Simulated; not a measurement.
Reactions of ClH$_{8}$NSi$_{3}$ (`[SiH3]N([SiH3])[SiH2]Cl`).

Gas-phase electronic energies from the program, PBE0-D4/def2-TZVP geometries. CCSD(T)/CBS adds triple-zeta CCSD(T) − MP2 to the extrapolated MP2 energy (def2 sets, frozen cores). This one scheme is used for every species, atoms too. For atomizations the MP2-based limit and the directly extrapolated one differ by several kJ/mol either way, and by 10 to 25 for some Ge, Se and Sn compounds, so smaller differences from it don't rank the levels. Open shells (•) are unrestricted, without spin–orbit coupling. Spin–orbit coupling would lower the free atoms: a little for Cl, Si. One conformer a species, not always the lowest.

Problem. Order these by ΔE at CCSD(T)/CBS, lowest first. (An estimate is asked.)
A. `[SiH3]N([SiH3])[SiH2]Cl` + `BN[SiH3]` → `BN([SiH3])[SiH3]` + `[SiH3]N[SiH2]Cl`
B. `[SiH3]N([SiH3])[SiH2]Cl` + `NC([SiH3])S` → `NC([SiH3])S[SiH3]` + `[SiH3]N[SiH2]Cl`
C. `[SiH3]N([SiH3])[SiH2]Cl` → `[SiH3][SiH2]N[SiH2]Cl`
D. `[SiH3]N([SiH3])[SiH2]Cl` + `OBN[SiH3]` → `OBN([SiH3])[SiH3]` + `[SiH3]N[SiH2]Cl`
E. `[SiH3]N([SiH3])[SiH2]Cl` + `OBF` → `FBO[SiH3]` + `[SiH3]N[SiH2]Cl`
F. `[SiH3]N([SiH3])[SiH2]Cl` → H• + `[SiH2]N([SiH3])[SiH2]Cl`•
G. `[SiH3]N([SiH3])[SiH2]Cl` → Cl• + 8 H• + N• + 3 Si•

Solution. E (-0.30 eV), B (-0.03 eV), D (+0.07 eV), A (+0.16 eV), C (+0.60 eV), F (+4.22 eV), G (+42.82 eV).

Largest T1 diagnostic: 0.013, for `[SiH2]N([SiH3])[SiH2]Cl`•.

Wall-clock times of runs on species here (5 to 14 atoms): PBE0-D4/def2-TZVP relaxation (12 runs), 9 to 91 s each on 2 to 4 threads, plus one NVIDIA H100 GPU for 2 of the runs; PBE0-D4/def2-TZVP vibrational analysis (9 runs), 32 s to 6.3 min each on 2 to 4 threads, plus one NVIDIA H100 GPU for one of the runs. They ran on various AMD EPYC, Arm Neoverse and Intel Xeon processors (where recorded). Some hosts and some GPUs were shared, and the program was a development build.
